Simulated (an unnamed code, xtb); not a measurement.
## AsH5PSn: which of two isomers lies lower

Structure X: `[PH2][SnH][AsH2]`, a doublet. Structure Y: `[PH2][Sn][AsH3]`, a doublet. Both are isolated molecules in the gas phase, relaxed with B3LYP-D3(BJ)/def2-SVP; the shapes shown needn't be the lowest conformers.

X (Å):

```yaml
atoms:
  - { symbol: As, position_ang: [0.5087, -1.3736, 3.3449] }
  - { symbol: P, position_ang: [-1.3819, -1.5296, -0.3789] }
  - { symbol: Sn, position_ang: [0.5975, -0.4207, 0.8450] }
  - { symbol: H, position_ang: [-0.6778, -2.7232, -0.7283] }
  - { symbol: H, position_ang: [-1.1199, -0.8943, -1.6326] }
  - { symbol: H, position_ang: [0.0576, 1.2418, 1.0178] }
  - { symbol: H, position_ang: [1.2679, -2.6547, 2.9918] }
  - { symbol: H, position_ang: [1.7946, -0.6499, 3.7520] }
```

Y (Å):

| atom | x (Å) | y (Å) | z (Å) |
| --- | --- | --- | --- |
| As | -0.0446 | -1.2418 | 2.7592 |
| P | 0.5875 | -1.2644 | -0.7647 |
| Sn | -1.0525 | 0.3345 | 0.5743 |
| H | -0.3677 | -1.5688 | -1.7851 |
| H | 1.1873 | -0.2027 | -1.5127 |
| H | 1.4536 | -1.2660 | 3.0155 |
| H | -0.2295 | -2.7503 | 2.7216 |
| H | -0.4736 | -1.0419 | 4.2052 |

Energies in hartree; the thermal terms are from B3LYP-D3(BJ)/def2-SVP harmonic frequencies (ideal gas, rigid rotor, one conformer each, 298.15 K, 1 atm) and include the zero-point energy:

```
                               X            Y
E, CCSD(T)/def2-SVP  −2791.319975  −2791.311837
    E, MP2/def2-SVP  −2791.256832  −2791.248465
  E, MP2/def2-TZVPP  −2791.947094  −2791.942443
  zero-point energy      0.038554      0.040199
       H(298 K) − E      0.046944      0.048950
       G(298 K) − E      0.003439      0.004086
```

**Question.** Correct the CCSD(T) difference for the basis set by the MP2 change, then work out ΔE, ΔE₀, ΔH and ΔG for X → Y in kJ/mol (1 Eh = 2625.50 kJ/mol) and the equilibrium ratio [Y]/[X].

**Answer.** 1. Differences Y − X: CCSD(T) +0.008138, MP2 in the small set +0.008367, MP2 in the large set +0.004651 Eh.
2. ΔE = +0.008138 + (+0.004651 − (+0.008367)) = +0.004422 Eh = +11.61 kJ/mol.
3. ΔE₀ = ΔE + ΔZPE = +0.004422 + (+0.001645) Eh = +15.93 kJ/mol.
4. ΔH = ΔE + (+0.002006) Eh = +16.88 kJ/mol.
5. ΔG = ΔE + (+0.000647) Eh = +13.31 kJ/mol, so ΔS = (ΔH − ΔG)/T = +12.0 J/(mol K).
6. kT = 0.9442 mEh, so K = [Y]/[X] = exp(−ΔG/kT) = exp(−5.37) ≈ 0.0047.

Structure X is favoured at this temperature. An error of 4 kJ/mol in ΔG would change K by a factor of 5. Mirror images and further conformers aren't counted.

As drawn, Y has 1 As–H in place of 1 Sn–H.

Other levels gave ΔE = +52.8 (GFN2-xTB); +170.9 (HF/STO-3G, GFN2-xTB geometries); +28.3 (r2SCAN-D4/def2-SVP, GFN2-xTB geometries); +18.1 (B3LYP-D3(BJ)/def2-SVP); +13.3 (HF/def2-SVP); +22.0 (MP2/def2-SVP); +21.4 (CCSD(T)/def2-SVP) kJ/mol. Open shells are spin-unrestricted. The correlated steps freeze 18 core orbitals; the filled d shell of As and Sn is correlated, in a basis made for valence electrons. Atoms past krypton carry core potentials in the def2 sets, without spin–orbit terms. Programs: unnamed code, xtb 6.7.1.

Wall time of the runs with 8 atoms in the input: unnamed code (12 runs), 0.76 s to 2 min each. They ran on 2 threads of Arm Neoverse V2. Each time covers all that its run computed. The hosts were shared with other jobs. The unnamed code was a development build.
